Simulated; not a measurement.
System: GeH3S, charge 0, doublet. GeH3S (SMILES [S][GeH3], doublet).
B3LYP-D3(BJ)/def2-TZVP minimum from the program:
```
Ge
H 1 1.5375
H 1 1.5375 2 110.37
H 1 1.5396 2 110.24 3 122.02
S 1 2.2280 2 110.65 4 115.16
```
Charge 0, spin multiplicity 2.

Total energies in hartree. UHF or UKS for unpaired electrons; spin-orbit terms are left out. Cores are frozen in correlated methods (noble-gas shells, and filled d and f shells in the p block). No relativity. Where a partner has so few electrons that a lower coupled-cluster level is exact, that level stands in.

```tsv
species	HF/def2-TZVPP	CCSD(T)/def2-TZVPP	HF/def2-QZVPP	CCSD(T)/def2-QZVPP	CCSDT(Q)/def2-TZVPP
1: GeH3S (SMILES [GeH3][S], doublet)	-2474.64945	-2474.96980	-2474.70317	-2475.04401	-2474.97171
2: Ge (triplet)	-2075.32100	-2075.38759	-2075.36298	-2075.43218	-2075.38813
3: S (triplet)	-397.50200	-397.64674	-397.51300	-397.66869	-397.64766
4: H (doublet)	-0.49981	-0.49981	-0.49998	-0.49998	-0.49981
```

Q: Work out the atomisation energy (electronic, to ground-state atoms) in kcal/mol: take Hartree-Fock from def2-QZVPP, extrapolate the CCSD(T) correlation energy as X^-3 (X = 3, 4), and add CCSDT(Q) - CCSD(T) in def2-TZVPP. 1 hartree = 627.51 kcal/mol.

A: 
Species 1: correlation (64·(-0.34084) - 27·(-0.32035))/37 = -0.35579; step -0.00191; E1 = -2474.70317 + (-0.35579) + (-0.00191) = -2475.06087
Species 2: correlation (64·(-0.06920) - 27·(-0.06659))/37 = -0.07110; step -0.00054; E2 = -2075.36298 + (-0.07110) + (-0.00054) = -2075.43462
Species 3: correlation (64·(-0.15569) - 27·(-0.14474))/37 = -0.16368; step -0.00092; E3 = -397.51300 + (-0.16368) + (-0.00092) = -397.67760
Species 4: correlation (64·(0.00000) - 27·(0.00000))/37 = 0.00000; step +0.00000; E4 = -0.49998 + (0.00000) + (+0.00000) = -0.49998
-1·E1 +1·E2 +1·E3 +3·E4 = 0.44871 hartree = 281.6 kcal/mol.
